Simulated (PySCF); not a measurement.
H3InO2 (SMILES [OH][InH][OH]), singlet, at a GFN2-xTB geometry (such geometries of metal compounds can be far from the true shape) (core potentials on In); B3LYP/def2-SVP, IEF-PCM(water) (PySCF).

Here is a job for PySCF.
```python
from pyscf import gto, scf, dft, solvent

mol = gto.M(
    atom='''
In   -0.209173   -0.152981   -0.125160
H    -1.406263   -1.105774   -0.809616
O     0.140538    1.691294   -0.570121
H     0.877304    1.972784   -0.023284
O     1.074052   -0.668322    1.241416
H     1.061721   -1.554735    1.595385
''',
    basis='def2-svp',
    ecp={'In': 'def2-svp'},
    charge=0,
    spin=0,
    verbose=4,
)

mf = dft.RKS(mol)
mf.xc = 'b3lyp'
mf = mf.PCM()
mf.with_solvent.method = 'IEF-PCM'
mf.with_solvent.eps = 78.3553
mf.kernel()
```

Write the output that PySCF gives for this input, abridged.


```
PySCF version 2.14.0

[INPUT] verbose = 4
[INPUT] num. atoms = 6
[INPUT] num. electrons = 40
[INPUT] charge = 0
[INPUT] spin (= nelec alpha-beta = 2S) = 0
[INPUT] symmetry False subgroup None
[INPUT] Mole.unit = angstrom
[INPUT] Symbol           X                Y                Z      unit          X                Y                Z       unit  Magmom
[INPUT]  1 In    -0.209173000000  -0.152981000000  -0.125160000000 AA   -0.395279682654  -0.289092192262  -0.236518121751 Bohr   0.0
[INPUT]  2 H     -1.406263000000  -1.105774000000  -0.809616000000 AA   -2.657451929109  -2.089610015665  -1.529952506066 Bohr   0.0
[INPUT]  3 O      0.140538000000   1.691294000000  -0.570121000000 AA    0.265578330094   3.196082456120  -1.077372547863 Bohr   0.0
[INPUT]  4 H      0.877304000000   1.972784000000  -0.023284000000 AA    1.657864287985   3.728021462924  -0.044000383084 Bohr   0.0
[INPUT]  5 O      1.074052000000  -0.668322000000   1.241416000000 AA    2.029664123541  -1.262945543022   2.345936246653 Bohr   0.0
[INPUT]  6 H      1.061721000000  -1.554735000000   1.595385000000 AA    2.006361910699  -2.938023346276   3.014840713239 Bohr   0.0

nuclear repulsion = 132.691464309291
number of shells = 31
number of NR pGTOs = 130
number of NR cGTOs = 69
basis = def2-svp
ecp = {'In': 'def2-svp'}

******** <class 'pyscf.solvent._attach_solvent.PCMRKS'> ********
method = PCMRKS
initial guess = minao
damping factor = 0
level_shift factor = 0
DIIS = <class 'pyscf.scf.diis.CDIIS'>
diis_start_cycle = 1
diis_space = 8
diis_damp = 0
SCF conv_tol = 1e-09
SCF conv_tol_grad = None
SCF max_cycles = 50
direct_scf = True
direct_scf_tol = 1e-13
XC library pyscf.dft.libxc version 7.1.2
    S. Lehtola, C. Steigemann, M. J. T. Oliveira, and M. A. L. Marques,  SoftwareX 7, 1–5 (2018)
XC functionals = b3lyp
    P. J. Stephens, F. J. Devlin, C. F. Chabalowski, and M. J. Frisch,  J. Phys. Chem. 98, 11623 (1994)
radial grids:
    Treutler-Ahlrichs [JCP 102, 346 (1995); DOI:10.1063/1.469408] (M4) radial grids

becke partition: Becke, JCP 88, 2547 (1988); DOI:10.1063/1.454033
pruning grids: <function nwchem_prune>
grids dens level: 3
symmetrized grids: False
atomic radii adjust function: <function treutler_atomic_radii_adjust>
small_rho_cutoff = 0
******** <class 'pyscf.solvent.pcm.PCM'> (In testing) ********

WARN: PCM is an experimental feature. It is still in testing.
Features and APIs may be changed in the future.

lebedev_order = 29 (302 grids per sphere)
eps = 78.3553
frozen = False
Set gradient conv threshold to 3.16228e-05
Initial guess from minao.
tot grids = 79464
PCM E_diel = -0.203007396420501
Solvent Energy = -0.203007396420501
init E= -321.504242991675
  HOMO = -0.52674860160708  LUMO = -0.292321375567891  gap/eV = 6.37909
PCM E_diel = -0.0402654264829782
Solvent Energy = -0.0402654264829782
cycle= 1 E= -341.660859802279  delta_E= -20.2  |g|= 1.88  |ddm|= 12.1
  HOMO = -0.0675503732385451  LUMO = 0.0672529343751747  gap/eV = 3.66818
PCM E_diel = -0.0165227489112602
Solvent Energy = -0.0165227489112602
cycle= 2 E= -341.451548048189  delta_E= 0.209  |g|= 2.16  |ddm|= 4.61
  HOMO = -0.315395614002277  LUMO = -0.0301678102640583  gap/eV = 7.76144
PCM E_diel = -0.0233045087647881
Solvent Energy = -0.0233045087647881
cycle= 3 E= -342.287150144425  delta_E= -0.836  |g|= 0.545  |ddm|= 2.16
  HOMO = -0.276449063533195  LUMO = -0.024011387209749  gap/eV = 6.86918
PCM E_diel = -0.015199893741296
Solvent Energy = -0.015199893741296
cycle= 4 E= -342.342193316593  delta_E= -0.055  |g|= 0.113  |ddm|= 0.482
  HOMO = -0.279910747387698  LUMO = -0.0199313330876265  gap/eV = 7.07440
PCM E_diel = -0.0161434943426853
Solvent Energy = -0.0161434943426853
cycle= 5 E= -342.344599108159  delta_E= -0.00241  |g|= 0.0158  |ddm|= 0.125
  HOMO = -0.280074946027792  LUMO = -0.0201905274035605  gap/eV = 7.07182
PCM E_diel = -0.0162235662583661
Solvent Energy = -0.0162235662583661
cycle= 6 E= -342.344629519274  delta_E= -3.04e-05  |g|= 0.00976  |ddm|= 0.0175
  HOMO = -0.280632310552308  LUMO = -0.0203985666683153  gap/eV = 7.08132
PCM E_diel = -0.0161810297035714
Solvent Energy = -0.0161810297035714
cycle= 7 E= -342.344648079015  delta_E= -1.86e-05  |g|= 0.000666  |ddm|= 0.00748
  HOMO = -0.280706380368347  LUMO = -0.0204197445793923  gap/eV = 7.08276
PCM E_diel = -0.016189763638209
Solvent Energy = -0.016189763638209
cycle= 8 E= -342.344648175949  delta_E= -9.69e-08  |g|= 5.1e-05  |ddm|= 0.000777
  HOMO = -0.280712507767653  LUMO = -0.0204175305126154  gap/eV = 7.08299
PCM E_diel = -0.0161905729223793
Solvent Energy = -0.0161905729223793
cycle= 9 E= -342.344648177101  delta_E= -1.15e-09  |g|= 1.67e-05  |ddm|= 0.000138
  HOMO = -0.280710965651192  LUMO = -0.0204180167785142  gap/eV = 7.08293
PCM E_diel = -0.016190355181906
Solvent Energy = -0.016190355181906
cycle= 10 E= -342.344648177169  delta_E= -6.78e-11  |g|= 1.63e-06  |ddm|= 2.17e-05
  HOMO = -0.280710629778278  LUMO = -0.0204178412056757  gap/eV = 7.08293
PCM E_diel = -0.0161903232659576
Solvent Energy = -0.0161903232659576
Extra cycle  E= -342.344648177171  delta_E= -2.33e-12  |g|= 1.94e-06  |ddm|= 3.45e-06
converged SCF energy = -342.344648177171
```
